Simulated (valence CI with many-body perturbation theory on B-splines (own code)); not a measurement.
Cf LXVIII: key properties

Level of theory: valence CI with perturbative core correlation (CI+MBPT): three valence electrons over a frozen Dirac-Fock core [Ar] 3d10, radial functions for each j: 9 s, 9 p, 8 d, 6 f, 3 g, 1 h, with the one-electron correlation potential Σ1, the two-electron term Σ2, the three-electron term Σ3, Breit, model QED; selected CI, second order for the rest, scaled by the run's own slope (own B-spline code, finite nucleus).

No measured spectrum was set against this ion. As an estimate, large intervals hold to a few tenths of a per cent, small ones and those within an open d or f shell to about a per cent.

Levels are named by their leading jj configuration (3d3/2^4 stands for four electrons in 3d with j = 3/2), which in mixed levels can hold well under half, so a name can repeat and another be missing.

Rates and lifetimes use the calculated energies. Strong lines usually hold to 10 to 20 %, long lifetimes can be off by a factor of two.

**Question.** What is the ground level?

**Answer.** (4s^2 4p1/2) J=1/2, composition 100 % 4s²4p ²P°, g = 0.651.

**Question.** What is the ionisation energy?

**Answer.** 5194.2 eV; NIST lists 5190 ± 40 eV (theoretical).

**Question.** Among levels below 1277.3 eV, which E1 lines absorb most strongly from the ground level?

**Answer.** to (4s^2 4d3/2) J=3/2 at 1.773 nm, f = 1.05; to (4s 4p1/2 4p3/2) J=3/2 at 1.991 nm, f = 0.549; to (4s 4p1/2 4p3/2) J=1/2 at 1.983 nm, f = 0.478.

**Question.** Where does the other parity begin?

**Answer.** At (4s 4p1/2^2) J=1/2, 166.5 eV.

**Question.** Name the longest-lived excited levels whose lifetime is computed, and their main decay.

**Answer.** (4s^2 4p3/2) J=3/2 at 447.4 eV lives 859 ps, mostly by E1 to (4s 4p1/2^2) J=1/2.

**Question.** How well does LS coupling describe the low levels?

**Answer.** Among the lowest 20 levels the leading LS term, summed over configurations, holds 64 % on average. For single configurations the figures are 64 % in LS and 98 % in jj coupling. Terms mix most in the J = 3/2 level at 867.3 eV, where the leading one holds 32 %.

**Question.** What are the static dipole polarisabilities of the lowest levels?

**Answer.** (4s^2 4p1/2) J=1/2 0.00609 bohr³, of which the core gives 0.000513.

Cost: the run behind this took 27 s of wall time on one thread of Arm Neoverse V2. The host was shared with other jobs.
